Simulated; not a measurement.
Species: Po III. Configuration: [Hg] 6p1 5f1 (not the ground configuration).

Calculated with a radial shooting solver on a logarithmic mesh with Libxc functionals: Dirac Kohn-Sham, PBE, spin-unpolarised, spherical densities, finite nucleus; open shells fill j = l - 1/2 first; Fermi nuclear charge, rms radius 5.5628 fm.

Energy parts (eV):
total: -605150.53
kinetic: 710076.60
electron-nucleus: -1534407.09
Hartree: 230236.45
exchange-correlation: -11056.49

Orbitals (lengths in bohr, moments of r in powers of bohr; <r^-3> diverges for s and p1/2; r(max) is where P^2 peaks; r(90%) holds 90 % of the orbital's charge):
orbital  occ.  eigenvalue (eV)  <r^-3>    r(max)      <r^2>  r(90%)
1s1/2       2        -93056.76       -  0.009480  0.0003357  0.0285
2s1/2       2        -16798.64       -   0.05549   0.005020   0.102
2p1/2       2        -16156.57       -   0.04041   0.003517  0.0887
2p3/2       4        -13700.45   25480   0.04836   0.004695   0.101
3s1/2       2        -4092.803       -    0.1562    0.03249   0.248
3p1/2       2        -3800.373       -    0.1453    0.02944   0.239
3p3/2       4        -3248.561    6077    0.1612    0.03573   0.263
3d3/2       4        -2767.870    1070    0.1250    0.02715   0.237
3d5/2       6        -2651.329   863.6    0.1293    0.02885   0.243
4s1/2       2        -968.2120       -    0.3501     0.1547   0.530
4p1/2       2        -840.0932       -    0.3472     0.1562   0.538
4p3/2       4        -703.1958    1516    0.3793     0.1866   0.587
4d3/2       4        -494.4177   244.0    0.3696     0.1921   0.607
4d5/2       6        -468.8674   192.3    0.3793     0.2024   0.623
4f5/2       6        -197.3611   43.53    0.3325     0.2161   0.672
4f7/2       8        -191.3819   41.15    0.3369     0.2221   0.681
5s1/2       2        -192.5220       -    0.7542     0.7350    1.15
5p1/2       2        -147.3640       -    0.7869     0.8311    1.23
5p3/2       4        -120.2150   296.9    0.8621      1.008    1.36
5d3/2       4         -56.3630   34.02    0.9810      1.504    1.70
5d5/2       6         -52.8838   26.22     1.010      1.606    1.76
5f5/2       1          -6.5853  0.2551     3.623      22.83    6.98
5f7/2       0          -6.5558  0.2351     3.673      23.22    7.03
6s1/2       2         -36.3123       -     1.752      4.263    2.80
6p1/2       1         -25.7061       -     1.986      5.736    3.27
6p3/2       0         -22.2935   36.95     2.204      7.038    3.62

The highest occupied level is 5f5/2 at -6.585 eV. The configuration is held as typed, so some empty levels lie below it. The density falls to 0.001 e/bohr^3 at r = 4.34 bohr.

Time and hardware: the run behind this took 0.29 s on one thread (processor not recorded).
